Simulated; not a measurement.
Reactions of `C#CC[SiH2]F`.

Gas-phase electronic energies from the program, PBE0-D4/def2-TZVP geometries. CCSD(T)/CBS is the MP2 limit (def2-TZVPP, def2-QZVPP) plus CCSD(T) − MP2 in def2-TZVPP, frozen cores. This one scheme is used for every species. One conformer a species, not always the lowest. Close contacts that the SMILES don't draw, and that count in the energies: F···Al 2.07 Å in `C[CH]([AlH2])[SiH2]F`.

```tsv
reaction	MP2/CBS(def2) (kcal/mol)
`C#CC[SiH2]F` + `C[CH]([AlH2])CCl` → `C[CH]([AlH2])[SiH2]F` + `C#CCCCl`	-6.1
`C#CC[SiH2]F` + `B[SiH](F)C=C` → `C=C[SiH](F)[SiH2]F` + `BCC#C`	-0.5
`C#CC[SiH2]F` + `N[SiH](F)F` → `F[SiH2]N[SiH](F)F` + `C#CC`	-17.4
`C#CC[SiH2]F` + `CCl` → `C#CCCCl` + `F[SiH3]`	9.6
`C#CC[SiH2]F` + `N[SiH2][SiH3]` → `F[SiH2]N[SiH2][SiH3]` + `C#CC`	-18.9
`C#CC[SiH2]F` + `C[NH][AlH][Cl]` → `C#CC[SiH3]` + `C[NH][Al]([F])[Cl]`	-10.1
`C#CC[SiH2]F` + `CCB(C)F` → `CB(F)[SiH2]F` + `C#CCCC`	20.5
`C#CC[SiH2]F` + `CO[SiH](F)SC` → `CO[SiH](F)S[SiH2]F` + `C#CCC`	-18.9
`C#CC[SiH2]F` + `BNC` → `BN(C)[SiH2]F` + `C#CC`	-12.7
`C#CC[SiH2]F` + `C#CN` → `C#CCNC#C` + `F[SiH3]`	19.6
```

**Question.** Give the CCSD(T)/CBS values in the same order. (An estimate is asked.)

**Answer.** The program gave: -6.4, -0.9, -17.6, 9.5, -19.0, -10.0, 18.9, -18.5, -12.5, 19.0 kcal/mol.

Largest T1 diagnostic: 0.013, for `CB(F)[SiH2]F`.

Wall-clock times of runs on species here (5 to 13 atoms): PBE0-D4/def2-TZVPP single point (27 runs), 0.55 to 7.5 s each on 2 to 4 threads, plus one NVIDIA H100 GPU for 3 of the runs; PBE0-D4/def2-TZVP vibrational analysis (16 runs), 7.5 s to 4.2 min each on 2 to 4 threads. They ran on various AMD EPYC, Arm Neoverse and Intel Xeon processors (where recorded). Some hosts and some GPUs were shared with other jobs. The program was a development build.
